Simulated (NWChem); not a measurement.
System: Al₂H₄O₄F₂; SMILES of its parts [OH][Al]([OH])[F].[OH][Al]([OH])[F]

Excerpt of the output:

```
             Northwest Computational Chemistry Package (NWChem) 7.3.0
             --------------------------------------------------------

 C2H symmetry detected

                             Geometry "geometry" -> ""
                             -------------------------

 Output coordinates in angstroms (scale by  1.889725989 to convert to a.u.)

  No.       Tag          Charge          X              Y              Z
 ---- ---------------- ---------- -------------- -------------- --------------
    1 Al                  13.0000     0.01197082     1.35847001     0.00000000
    2 Al                  13.0000    -0.01197082    -1.35847001     0.00000000
    3 F                    9.0000     0.00000000     0.00000000     1.19745952
    4 O                    8.0000     1.52451275     1.96374310     0.00000000
    5 H                    1.0000     2.33174301     2.44764982     0.00000000
    6 O                    8.0000    -1.40695971     2.17210128     0.00000000
    7 H                    1.0000    -2.35030508     2.19281897     0.00000000
    8 F                    9.0000     0.00000000     0.00000000    -1.19745952
    9 O                    8.0000     1.40695971    -2.17210128     0.00000000
   10 H                    1.0000     2.35030508    -2.19281897     0.00000000
   11 O                    8.0000    -1.52451275    -1.96374310     0.00000000
   12 H                    1.0000    -2.33174301    -2.44764982     0.00000000

 Effective nuclear repulsion energy (a.u.)     600.7114652500

      Symmetry information
      --------------------

 Group name             C2h
 Group number             21
 Group order               4
 No. of unique centers     6

                                Z-matrix (autoz)
                                --------

 Units are Angstrom for bonds and degrees for angles

[...]

      ----------------------
      Optimization converged
      ----------------------

  Step       Energy      Delta E   Gmax     Grms     Xrms     Xmax
  ---- ---------------- -------- -------- -------- -------- --------
@   12    -986.96406476 -2.8D-07  0.00004  0.00002  0.00034  0.00089
                                     ok       ok       ok       ok

                                Z-matrix (autoz)
                                --------

 Units are Angstrom for bonds and degrees for angles

[...]

 Rotational Constants
 --------------------
 A=   0.078821 cm-1  (  0.113404 K)
 B=   0.033474 cm-1  (  0.048160 K)
 C=   0.027629 cm-1  (  0.039751 K)

 Temperature                      =   298.15K
 frequency scaling parameter      =   1.0000

 Zero-Point correction to Energy  =   37.076 kcal/mol  (  0.059084 au)
 Thermal correction to Energy     =   45.121 kcal/mol  (  0.071905 au)
 Thermal correction to Enthalpy   =   45.713 kcal/mol  (  0.072849 au)

 Total Entropy                    =  109.559 cal/mol-K
   - Translational                =   41.100 cal/mol-K (mol. weight = 159.9708)
   - Rotational                   =   28.093 cal/mol-K (symmetry #  =        2)
   - Vibrational                  =   40.366 cal/mol-K

 Cv (constant volume heat capacity) =   42.839 cal/mol-K
   - Translational                  =    2.979 cal/mol-K
   - Rotational                     =    2.979 cal/mol-K
   - Vibrational                    =   36.880 cal/mol-K

[normal modes left out]

 ----------------------------------------------------------------------------
 Normal Eigenvalue ||           Projected Infra Red Intensities
  Mode   [cm**-1]  || [atomic units] [(debye/angs)**2] [(KM/mol)] [arbitrary]
 ------ ---------- || -------------- ----------------- ---------- -----------
    1       -0.000 ||    0.000000           0.000         0.000       0.000
    2       -0.000 ||    0.000000           0.000         0.000       0.000
    3        0.000 ||    0.000000           0.000         0.000       0.000
    4        0.000 ||    0.000000           0.000         0.000       0.000
    5        0.000 ||    0.000000           0.000         0.000       0.000
    6        0.000 ||    0.000000           0.000         0.000       0.000
    7       34.405 ||    0.002009           0.046         1.958       0.286
    8       69.545 ||    0.069603           1.606        67.852       9.897
    9       74.594 ||    0.000000           0.000         0.000       0.000
   10      160.226 ||    0.000000           0.000         0.000       0.000
   11      180.138 ||    0.000000           0.000         0.000       0.000
   12      186.453 ||    0.337553           7.788       329.063      47.999
   13      194.857 ||    0.068014           1.569        66.303       9.671
   14      201.216 ||    0.000000           0.000         0.000       0.000
   15      212.199 ||    0.061883           1.428        60.327       8.800
   16      213.755 ||    0.002095           0.048         2.042       0.298
   17      231.712 ||    0.000000           0.000         0.000       0.000
   18      253.358 ||    0.000000           0.000         0.000       0.000
   19      301.415 ||    0.050914           1.175        49.633       7.240
   20      358.301 ||    0.000000           0.000         0.000       0.000
   21      445.230 ||    0.000000           0.000         0.000       0.000
   22      524.610 ||    0.061259           1.413        59.719       8.711
   23      543.597 ||    0.000000           0.000         0.000       0.000
   24      562.208 ||    0.203966           4.706       198.837      29.003
   25      563.743 ||    0.460966          10.635       449.373      65.548
   26      576.725 ||    0.000000           0.000         0.000       0.000
   27      592.293 ||    0.000000           0.000         0.000       0.000
   28      596.013 ||    0.352606           8.135       343.738      50.139
   29      789.352 ||    0.263469           6.078       256.843      37.464
   30      829.840 ||    0.000000           0.000         0.000       0.000
   31      942.800 ||    0.000000           0.000         0.000       0.000
   32      956.361 ||    0.254418           5.870       248.020      36.177
   33     3836.968 ||    0.190121           4.386       185.339      27.034
   34     3837.304 ||    0.000000           0.000         0.000       0.000
   35     3838.701 ||    0.152835           3.526       148.991      21.733
   36     3839.402 ||    0.000000           0.000         0.000       0.000
 ----------------------------------------------------------------------------
```

Level: PBE-D3(BJ)/def2-SVP. 

**Question.** Which NWChem input produces such a log?

**Answer.** Several could match; the one computed here: the input that was run:
```
start job
memory heap 200 mb stack 900 mb global 1100 mb
geometry units angstroms
  Al     1.358336     0.015605    -0.016273
  Al    -1.358335    -0.015631     0.016273
  F     -0.013786     1.197354     0.008189
  O      1.995031     0.009737     1.483301
  H      2.495665     0.008219     2.280264
  O      2.142098     0.037108    -1.451757
  H      2.143106     0.045354    -2.395293
  F      0.013498    -1.197319    -0.012643
  O     -2.142100    -0.036964     1.451758
  H     -2.143108    -0.045157     2.395295
  O     -1.995029    -0.009916    -1.483303
  H     -2.495656    -0.008976    -2.280271
end
basis spherical
  * library def2-svp
end
dft
  xc xpbe96 cpbe96
  disp vdw 4
  iterations 150
end
driver
  maxiter 120
end
task dft optimize
task dft freq
```
